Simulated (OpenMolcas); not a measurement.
Mo4+: moving the ligands

Mo4+ with 6 ligands (hydrogen cyanide (N-bound)) in octahedral coordination (Oh) at 2.03 Å. Ligand basis ANO-RCC-VDZP.
```
Mo    0.0000    0.0000    0.0000
N     2.0300    0.0000    0.0000
C     3.1800    0.0000    0.0000
H     4.2500    0.0000    0.0000
N     0.0000    2.0300    0.0000
C     0.0000    3.1800    0.0000
H     0.0000    4.2500    0.0000
N    -2.0300    0.0000    0.0000
C    -3.1800    0.0000    0.0000
H    -4.2500    0.0000    0.0000
N     0.0000   -2.0300    0.0000
C     0.0000   -3.1800    0.0000
H     0.0000   -4.2500    0.0000
N     0.0000    0.0000    2.0300
C     0.0000    0.0000    3.1800
H     0.0000    0.0000    4.2500
N     0.0000    0.0000   -2.0300
C     0.0000    0.0000   -3.1800
H     0.0000    0.0000   -4.2500
```

```
Program             : OpenMolcas 26.06
Method              : CASSCF
Basis               : ANO-RCC-VTZP [7s6p4d2f1g]
Scalar Hamiltonian  : DKH2, point nucleus
Active space        : 2 electrons in 5 orbitals (4d)
State averaging     : 2S+1 = 3 even, 10 roots; 2S+1 = 1 even, 15 roots
Spin-orbit coupling : state interaction with AMFI integrals over the reference wave functions
```

Runs around this geometry, states (labels of O, the rotations of Oh). Energies in cm-1 above the lowest state or level, χT in cm3 K/mol; under a threefold ground state the first gap can be a small split of the lowest multiplet, not the spin-orbit step; 10Dq and B are least-squares fits to the states below 45000 cm-1, weighted by degeneracy, with a free offset, and given where the rms deviation is under 5 % of |10Dq| (or 100 cm-1) and under 700 cm-1.

| R (Å) | Ground state | First state of that spin | 10Dq | B (rms of fit) | First gap with spin-orbit (degeneracies) | χT at 300 K | First state of another spin |
| --- | --- | --- | --- | --- | --- | --- | --- |
| 1.91 | 3T1 | 3T2 51487 |  |  | 8.9 (2, 3) | 0.489 | 1T2 8167 |
| 2.03 | 3T1 | 3T2 38121 |  |  | 16.5 (2, 3) | 0.441 | 1T2 9304 |
| 2.12 | 3T1 | 3T2 30536 | 31711 | 697 (172) | 23.7 (2, 3) | 0.410 | 1T2 9913 |

Taking the first state of the same spin as R^-n, n = -ln(30536 / 51487) / ln(2.12 / 1.91) = 5.0 between the shortest and longest distance.

An orbital triplet at a regular site is open to Jahn-Teller coupling, which can distort the site and quench the lowest spin-orbit gaps and is left out. Without dynamic correlation the repulsion within the d shell is too large (B by tens of per cent), so at a given field states of lower spin stand too high. With metal d orbitals alone the field can be off either way by tens of per cent. Ligand-to-metal charge-transfer states are missing. With no ligand orbital active B as a rule stays too high, so bands that hang on it stand too high and its fall with covalency is understated. No π* orbital is active, which lowers the field, and the bond length is a model value, so 10Dq can be off either way by tens of per cent, and charge-transfer states below the high d-d states are missing. The least metal-like active orbital is 73 % on the metal (Löwdin) and no ligand orbital is active, so the numbers are rough (holds for R = 1.91). The least metal-like active orbital is 76 % on the metal (Löwdin) and no ligand orbital is active, so the numbers are rough (holds for R = 2.03). The least metal-like active orbital is 78 % on the metal (Löwdin) and no ligand orbital is active, so the numbers are rough (holds for R = 2.12). No measured value stands beside these numbers; the geometry is a model, was not optimised and need not be the one that this ion takes.

Run times: 3 timed runs behind this (inputs of 19 atoms) took 85 to 95 s of wall time each, on one thread of Arm Neoverse V2. Launch command: `OMP_NUM_THREADS=1 MOLCAS_MEM=2457 MOLCAS_PROJECT=a pymolcas a.inp > a.log`. The hosts were shared with other jobs.
